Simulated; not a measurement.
C$_{6}$H$_{17}$NO$_{3}$Sn (`C[O][Sn]([NH]C(C)C)([O]C)[O]C`), relaxed with RKS PBE-D4/def2-SVP in the Gaussian-basis code of the program from a rough embedded geometry. The force threshold is 0.03 eV/Å; the program also tests the step.

The species carries charge 0 and has multiplicity 1. Sn: def2 effective core potential.

Start:

```xyz
28

C     2.059   -1.299    1.959
O     2.136   -1.838    0.711
Sn    0.715   -0.961   -0.318
N     0.862    1.095   -0.219
C    -0.181    1.722    0.482
C     0.267    3.101    1.030
C    -1.439    1.899   -0.421
O     0.738   -1.547   -2.217
C    -0.330   -0.940   -2.880
O    -1.089   -1.439    0.446
C    -1.150   -2.839    0.437
H     1.102   -1.500    2.504
H     2.938   -1.811    2.647
H     2.329   -0.198    2.013
H     1.017    1.488   -1.204
H    -0.478    1.141    1.406
H     1.128    2.975    1.714
H    -0.543    3.600    1.611
H     0.557    3.777    0.164
H    -1.721    0.923   -0.754
H    -1.148    2.520   -1.286
H    -2.261    2.351    0.108
H    -0.292    0.086   -2.863
H    -1.275   -1.341   -2.439
H    -0.333   -1.305   -3.979
H    -1.082   -3.251   -0.567
H    -2.137   -3.131    0.824
H    -0.389   -3.279    1.090
```

```
step  energy (eV)  largest force (eV/Å)  largest move (Å)
   1  -19933.5271                 4.194             0.000
   2  -19934.3991                 1.203             0.190
   3  -19934.5154                 0.606             0.200
   4  -19934.5642                 0.341             0.190
   5  -19934.5785                 0.222             0.086
   6  -19934.5886                 0.140             0.122
   7  -19934.5927                 0.104             0.081
   8  -19934.5951                 0.069             0.061
   9  -19934.5964                 0.039             0.058
  10  -19934.5972                 0.038             0.053
  11  -19934.5976                 0.022             0.038
  12  -19934.5980                 0.026             0.042
  13  -19934.5983                 0.032             0.048
  14  -19934.5985                 0.029             0.038
```

End:

```xyz
28

C     2.494   -1.613    1.902
O     2.126   -1.929    0.567
Sn    0.676   -0.835   -0.273
N     0.865    1.151    0.235
C    -0.367    1.887    0.582
C     0.033    3.293    1.042
C    -1.416    1.926   -0.539
O     0.852   -1.365   -2.208
C    -0.241   -1.096   -3.069
O    -1.124   -1.361    0.469
C    -1.427   -2.740    0.600
H     1.787   -2.042    2.652
H     3.496   -2.056    2.095
H     2.566   -0.517    2.093
H     1.384    1.647   -0.505
H    -0.820    1.352    1.446
H     0.780    3.242    1.858
H    -0.849    3.861    1.402
H     0.480    3.868    0.202
H    -1.759    0.899   -0.784
H    -0.996    2.393   -1.456
H    -2.313    2.509   -0.241
H    -0.477   -0.008   -3.163
H    -1.181   -1.615   -2.766
H     0.030   -1.463   -4.083
H    -1.657   -3.226   -0.378
H    -2.331   -2.836    1.241
H    -0.610   -3.327    1.080
```

Hardware: 11 threads of an AMD EPYC 7R13 on a shared host and a whole NVIDIA H100 80 GB. Wall time 12 s, peak host memory 0.93 GiB.
